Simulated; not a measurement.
## Nudged elastic band run: CH$_{8}$BNS

Input:

```yaml
crystal:
  periodic: [false, false, false]
  atoms:
    - { symbol: B, position_ang: [0.080313, -0.351561, -0.223872] }
    - { symbol: H, position_ang: [0.126766, -0.626527, 0.94877] }
    - { symbol: "N", position_ang: [1.292262, -0.38147, -0.917781] }
    - { symbol: H, position_ang: [2.174123, -0.628238, -0.490724] }
    - { symbol: H, position_ang: [1.366365, -0.182595, -1.907473] }
    - { symbol: C, position_ang: [-1.282903, 0.024646, -0.918098] }
    - { symbol: H, position_ang: [-2.024693, -0.773313, -0.775314] }
    - { symbol: H, position_ang: [-1.713431, 0.92149, -0.451576] }
    - { symbol: H, position_ang: [-1.199523, 0.21625, -1.9957] }
    - { symbol: S, position_ang: [-0.323208, 2.626569, 2.235118] }
    - { symbol: H, position_ang: [0.919473, 2.910195, 1.78968] }
    - { symbol: H, position_ang: [-0.185544, 1.309755, 1.96937] }
basis:
  gaussian: { orbitals: "6-31G*" }
hamiltonian:
  xc: b3lyp
  dispersion: d4
neb:
  order_check: false
  images: 9
  f_tol: 0.05
  max_iterations: 60
  final_atoms:
    - { symbol: B, position_ang: [0.00508835, 0.80273829, -0.48030005] }
    - { symbol: H, position_ang: [-0.02982031, -0.83116007, 2.91874993] }
    - { symbol: "N", position_ang: [1.21422636, 0.13014189, -0.70445414] }
    - { symbol: H, position_ang: [1.24572293, -0.74480148, -1.20965742] }
    - { symbol: H, position_ang: [2.12064363, 0.44584838, -0.38958249] }
    - { symbol: C, position_ang: [-1.36914982, 0.24023634, -1.02125299] }
    - { symbol: H, position_ang: [-1.27729859, -0.7756087, -1.42501128] }
    - { symbol: H, position_ang: [-2.13621972, 0.21889823, -0.23763612] }
    - { symbol: H, position_ang: [-1.76187217, 0.87966371, -1.82277684] }
    - { symbol: S, position_ang: [-0.04972826, 2.39352994, 0.45635267] }
    - { symbol: H, position_ang: [1.27175746, 2.53999613, 0.70184667] }
    - { symbol: H, position_ang: [-0.00334985, -0.23428165, 2.47612208] }
  initial_path:
    images:
      - { positions_ang: [[0.080313, -0.351561, -0.223872], [0.126766, -0.626527, 0.94877], [1.292262, -0.38147, -0.917781], [2.174123, -0.628238, -0.490724], [1.366365, -0.182595, -1.907473], [-1.282903, 0.024646, -0.918098], [-2.024693, -0.773313, -0.775314], [-1.713431, 0.92149, -0.451576], [-1.199523, 0.21625, -1.9957], [-0.323208, 2.626569, 2.235118], [0.919473, 2.910195, 1.78968], [-0.185544, 1.309755, 1.96937]] }
      - { positions_ang: [[0.06107816, -0.28145829, -0.17771373], [0.0965104, -0.49659906, 1.06835711], [1.29978342, -0.31763271, -0.88615817], [2.09208193, -0.70268382, -0.59144772], [1.45632527, 0.02072819, -1.73582579], [-1.30552525, 0.0271293, -0.89478713], [-2.01799906, -0.79237496, -0.73254021], [-1.7645987, 0.92578163, -0.46396796], [-1.19691166, 0.18566851, -1.97480603], [-0.22766916, 2.51736576, 1.92127655], [0.87574181, 2.75207436, 1.82259323], [-0.13881716, 1.22720209, 1.90741986]] }
      - { positions_ang: [[0.04184332, -0.21135559, -0.13155545], [0.0662548, -0.36667112, 1.18794421], [1.30730484, -0.25379542, -0.85453534], [2.01004087, -0.77712964, -0.69217144], [1.54628554, 0.22405137, -1.56417858], [-1.32814751, 0.02961259, -0.87147626], [-2.01130512, -0.81143691, -0.68976643], [-1.8157664, 0.93007326, -0.47635992], [-1.19430032, 0.15508702, -1.95391206], [-0.13213032, 2.40816252, 1.6074351], [0.83201063, 2.59395372, 1.85550645], [-0.09209032, 1.14464919, 1.84546971]] }
      - { positions_ang: [[0.02260849, -0.14125288, -0.08539718], [0.0359992, -0.23674317, 1.30753132], [1.31482625, -0.18995814, -0.82291252], [1.9279998, -0.85157546, -0.79289515], [1.63624582, 0.42737456, -1.39253137], [-1.35076976, 0.03209589, -0.84816539], [-2.00461118, -0.83049887, -0.64699264], [-1.8669341, 0.93436488, -0.48875188], [-1.19168898, 0.12450553, -1.93301808], [-0.03659149, 2.29895929, 1.29359364], [0.78827944, 2.43583308, 1.88841968], [-0.04536349, 1.06209628, 1.78351957]] }
      - { positions_ang: [[0.00337365, -0.07115018, -0.03923891], [0.0057436, -0.10681523, 1.42711843], [1.32234767, -0.12612085, -0.79128969], [1.84595873, -0.92602128, -0.89361887], [1.72620609, 0.63069775, -1.22088416], [-1.37339202, 0.03457919, -0.82485453], [-1.99791724, -0.84956083, -0.60421886], [-1.9181018, 0.93865651, -0.50114384], [-1.18907764, 0.09392405, -1.91212411], [0.05894735, 2.18975605, 0.97975219], [0.74454825, 2.27771244, 1.9213329], [0.00136335, 0.97954338, 1.72156943]] }
      - { positions_ang: [[-0.01586119, -0.00104747, 0.00691937], [-0.024512, 0.02311271, 1.54670554], [1.32986909, -0.06228356, -0.75966686], [1.76391766, -1.0004671, -0.99434259], [1.81616636, 0.83402093, -1.04923694], [-1.39601427, 0.03706249, -0.80154366], [-1.9912233, -0.86862279, -0.56144507], [-1.96926949, 0.94294814, -0.5135358], [-1.1864663, 0.06334256, -1.89123014], [0.15448619, 2.08055281, 0.66591074], [0.70081707, 2.1195918, 1.95424613], [0.04809019, 0.89699047, 1.65961928]] }
      - { positions_ang: [[-0.01167128, 0.15970968, -0.09052452], [-0.02557366, -0.14774185, 1.82111442], [1.30674054, -0.02379847, -0.74862432], [1.66027872, -0.94933397, -1.03740556], [1.87706181, 0.75638642, -0.91730605], [-1.39064138, 0.07769726, -0.84548552], [-1.84843836, -0.85001997, -0.73415832], [-2.00265954, 0.79813816, -0.45835586], [-1.30154747, 0.22660679, -1.87753948], [0.1136433, 2.14314824, 0.62399913], [0.81500515, 2.20367267, 1.70376624], [0.03780218, 0.67073605, 1.82291984]] }
      - { positions_ang: [[-0.00748138, 0.32046683, -0.1879684], [-0.02663532, -0.3185964, 2.0955233], [1.283612, 0.01468662, -0.73758177], [1.55663977, -0.89820085, -1.08046852], [1.93795727, 0.67875191, -0.78537516], [-1.38526849, 0.11833203, -0.88942739], [-1.70565342, -0.83141715, -0.90687156], [-2.03604958, 0.65332818, -0.40317593], [-1.41662865, 0.38987102, -1.86384882], [0.07280041, 2.20574366, 0.58208751], [0.92919323, 2.28775353, 1.45328634], [0.02751417, 0.44448162, 1.9862204]] }
      - { positions_ang: [[-0.00329147, 0.48122398, -0.28541229], [-0.02769699, -0.48945096, 2.36993218], [1.26048345, 0.05317171, -0.72653923], [1.45300082, -0.84706772, -1.12353149], [1.99885272, 0.6011174, -0.65344427], [-1.3798956, 0.1589668, -0.93336926], [-1.56286847, -0.81281434, -1.0795848], [-2.06943963, 0.5085182, -0.34799599], [-1.53170982, 0.55313525, -1.85015816], [0.03195752, 2.26833909, 0.5401759], [1.0433813, 2.3718344, 1.20280645], [0.01722616, 0.2182272, 2.14952096]] }
      - { positions_ang: [[0.00089844, 0.64198114, -0.38285617], [-0.02875865, -0.66030552, 2.64434105], [1.23735491, 0.0916568, -0.71549669], [1.34936187, -0.7959346, -1.16659446], [2.05974817, 0.52348289, -0.52151338], [-1.37452271, 0.19960157, -0.97731113], [-1.42008353, -0.79421152, -1.25229804], [-2.10282967, 0.36370821, -0.29281605], [-1.646791, 0.71639948, -1.8364675], [-0.00888537, 2.33093451, 0.49826428], [1.15756938, 2.45591526, 0.95232656], [0.00693816, -0.00802723, 2.31282152]] }
      - { positions_ang: [[0.00508835, 0.80273829, -0.48030005], [-0.02982031, -0.83116007, 2.91874993], [1.21422636, 0.13014189, -0.70445414], [1.24572293, -0.74480148, -1.20965742], [2.12064363, 0.44584838, -0.38958249], [-1.36914982, 0.24023634, -1.02125299], [-1.27729859, -0.7756087, -1.42501128], [-2.13621972, 0.21889823, -0.23763612], [-1.76187217, 0.87966371, -1.82277684], [-0.04972826, 2.39352994, 0.45635267], [1.27175746, 2.53999613, 0.70184667], [-0.00334985, -0.23428165, 2.47612208]] }
```

Run as:

```bash
$ dft run input.yaml --threads 2 --pin off --max-ram 3072MiB --backend cpu --events-out ev --progress --plain --runs-dir out
```

Output, in part (warnings, iteration lines, the closing report on the highest movable image, with atoms numbered from 0):

```
NEB end point (image 0): max|allowed force component| = 2.389e-2 eV/Å (the criterion of neb.relax_end_points is 1.000e-2)
NEB end point (image 10): max|allowed force component| = 8.136e-3 eV/Å (the criterion of neb.relax_end_points is 1.000e-2)
NEB iter   1: max|band force component| = 2.176e1 eV/Å  barrier→ = 5.1324 eV  barrier← = 5.6013 eV  Δτ_max = 0.2000 Å  (277 SCF iters)
NEB iter   2: max|band force component| = 6.417e0 eV/Å  barrier→ = 2.6091 eV  barrier← = 3.0780 eV  Δτ_max = 0.2000 Å  (245 SCF iters)
NEB iter   3: max|band force component| = 3.288e0 eV/Å  barrier→ = 1.9720 eV  barrier← = 2.4409 eV  Δτ_max = 0.1987 Å  (249 SCF iters)
NEB iter   4: max|band force component| = 1.243e0 eV/Å  barrier→ = 1.7687 eV  barrier← = 2.2376 eV  Δτ_max = 0.1997 Å  (242 SCF iters)
NEB iter   5: max|band force component| = 6.296e-1 eV/Å  barrier→ = 1.6058 eV  barrier← = 2.0747 eV  Δτ_max = 0.1955 Å  (243 SCF iters)
NEB iter   6: max|band force component| = 6.091e-1 eV/Å  barrier→ = 1.5664 eV  barrier← = 2.0353 eV  CI = image 5  Δτ_max = 0.1938 Å  (245 SCF iters)
NEB iter   7: max|band force component| = 8.877e-1 eV/Å  barrier→ = 1.7556 eV  barrier← = 2.2245 eV  CI = image 5  Δτ_max = 0.1000 Å  (244 SCF iters)
NEB iter   8: max|band force component| = 1.038e0 eV/Å  barrier→ = 1.7064 eV  barrier← = 2.1753 eV  CI = image 5  Δτ_max = 0.0501 Å  (236 SCF iters)
NEB iter   9: max|band force component| = 3.086e-1 eV/Å  barrier→ = 1.6986 eV  barrier← = 2.1675 eV  CI = image 5  Δτ_max = 0.0992 Å  (243 SCF iters)
NEB iter  10: max|band force component| = 1.514e-1 eV/Å  barrier→ = 1.6941 eV  barrier← = 2.1630 eV  CI = image 5  Δτ_max = 0.1944 Å  (245 SCF iters)
NEB iter  11: max|band force component| = 1.268e-1 eV/Å  barrier→ = 1.6923 eV  barrier← = 2.1612 eV  CI = image 5  Δτ_max = 0.1955 Å  (241 SCF iters)
NEB iter  12: max|band force component| = 2.370e-1 eV/Å  barrier→ = 1.6918 eV  barrier← = 2.1607 eV  CI = image 5  Δτ_max = 0.1003 Å  (222 SCF iters)
NEB iter  13: max|band force component| = 1.715e-1 eV/Å  barrier→ = 1.6915 eV  barrier← = 2.1603 eV  CI = image 5  Δτ_max = 0.1003 Å  (223 SCF iters)
NEB iter  14: max|band force component| = 2.384e-1 eV/Å  barrier→ = 1.6914 eV  barrier← = 2.1603 eV  CI = image 5  Δτ_max = 0.0501 Å  (209 SCF iters)
NEB iter  15: max|band force component| = 1.200e-1 eV/Å  barrier→ = 1.6914 eV  barrier← = 2.1603 eV  CI = image 5  Δτ_max = 0.0500 Å  (207 SCF iters)
NEB iter  16: max|band force component| = 1.238e-1 eV/Å  barrier→ = 1.6914 eV  barrier← = 2.1603 eV  CI = image 5  Δτ_max = 0.0250 Å  (198 SCF iters)
NEB iter  17: max|band force component| = 3.848e-2 eV/Å  barrier→ = 1.6914 eV  barrier← = 2.1602 eV  CI = image 5  Δτ_max = 0.0000 Å  (426 SCF iters)
Total energy: -14169.03266568 eV, -520.7023463483 hartree
Atom 0 at     0.009797     0.291436     0.083194 Å, force    -0.000175     0.002469    -0.002673 eV/Å
Atom 1 at    -0.175294    -0.333596     1.231110 Å, force    -0.000498    -0.001573     0.002136 eV/Å
Atom 2 at     1.397640     0.014188    -0.312939 Å, force     0.003181    -0.002161     0.002599 eV/Å
Atom 3 at     1.604558    -0.977983    -0.396414 Å, force     0.000162    -0.000024    -0.001040 eV/Å
Atom 4 at     1.645437     0.457764    -1.194281 Å, force    -0.001583     0.001088    -0.001550 eV/Å
Atom 5 at    -1.329957     0.133049    -0.761006 Å, force    -0.001160     0.000123    -0.000240 eV/Å
Atom 6 at    -1.467141    -0.910618    -1.073778 Å, force     0.000495     0.000332     0.000324 eV/Å
Atom 7 at    -2.234833     0.434188    -0.218500 Å, force     0.000528    -0.000238    -0.000308 eV/Å
Atom 8 at    -1.277289     0.743641    -1.671654 Å, force    -0.000114     0.000154    -0.000197 eV/Å
Atom 9 at    -0.050735     2.255939     0.899715 Å, force     0.000456    -0.002556    -0.000167 eV/Å
Atom 10 at     1.257823     2.278519     1.232382 Å, force    -0.000245     0.000066    -0.000311 eV/Å
Atom 11 at    -0.150004     0.678673     1.444572 Å, force    -0.001047     0.002321     0.001427 eV/Å
Dipole moment:     0.143311    -0.303876    -0.092775 e Å
```

The run converged. A structure lower than the first end lies on the path between it and the top, so the climb from that side starts below the end, which may itself be a saddle point or a shallow side well. Neighbouring images differ by up to 1.3 eV, so the band resolves the path poorly. A vibrational analysis at the climbing image gives one clearly imaginary mode, 929i cm⁻¹: a first-order saddle point. The orbitals stay closed-shell, which can raise the energy where a bond breaks towards radicals; this wasn't checked here.

Final band (atoms are numbered from 1 in the order of the input):

```json
{"image": "0", "path coordinate (Å)": "0.00", "energy (eV)": "0.00", "B1–H2 (Å)": "1.21", "S10–H12 (Å)": "1.35", "B1–S10 (Å)": "3.88"}
{"image": "1", "path coordinate (Å)": "1.01", "energy (eV)": "-0.02", "B1–H2 (Å)": "1.20", "S10–H12 (Å)": "1.35", "B1–S10 (Å)": "3.74"}
{"image": "2", "path coordinate (Å)": "2.03", "energy (eV)": "-0.04", "B1–H2 (Å)": "1.20", "S10–H12 (Å)": "1.35", "B1–S10 (Å)": "3.70"}
{"image": "3", "path coordinate (Å)": "3.04", "energy (eV)": "-0.01", "B1–H2 (Å)": "1.21", "S10–H12 (Å)": "1.35", "B1–S10 (Å)": "3.53"}
{"image": "4", "path coordinate (Å)": "4.05", "energy (eV)": "0.43", "B1–H2 (Å)": "1.21", "S10–H12 (Å)": "1.36", "B1–S10 (Å)": "2.86"}
{"image": "5", "path coordinate (Å)": "5.06", "energy (eV)": "1.69", "B1–H2 (Å)": "1.32", "S10–H12 (Å)": "1.67", "B1–S10 (Å)": "2.13"}
{"image": "6", "path coordinate (Å)": "5.79", "energy (eV)": "0.84", "B1–H2 (Å)": "1.89", "S10–H12 (Å)": "2.25", "B1–S10 (Å)": "1.90"}
{"image": "7", "path coordinate (Å)": "6.52", "energy (eV)": "0.00", "B1–H2 (Å)": "2.37", "S10–H12 (Å)": "2.63", "B1–S10 (Å)": "1.86"}
{"image": "8", "path coordinate (Å)": "7.25", "energy (eV)": "-0.39", "B1–H2 (Å)": "2.83", "S10–H12 (Å)": "2.97", "B1–S10 (Å)": "1.85"}
{"image": "9", "path coordinate (Å)": "7.97", "energy (eV)": "-0.46", "B1–H2 (Å)": "3.42", "S10–H12 (Å)": "3.24", "B1–S10 (Å)": "1.85"}
{"image": "10", "path coordinate (Å)": "8.70", "energy (eV)": "-0.47", "B1–H2 (Å)": "3.77", "S10–H12 (Å)": "3.31", "B1–S10 (Å)": "1.85"}
```

Run time: 5.4 min on 2 threads of Arm Neoverse V1, on a shared host, peak memory 0.17 GiB.
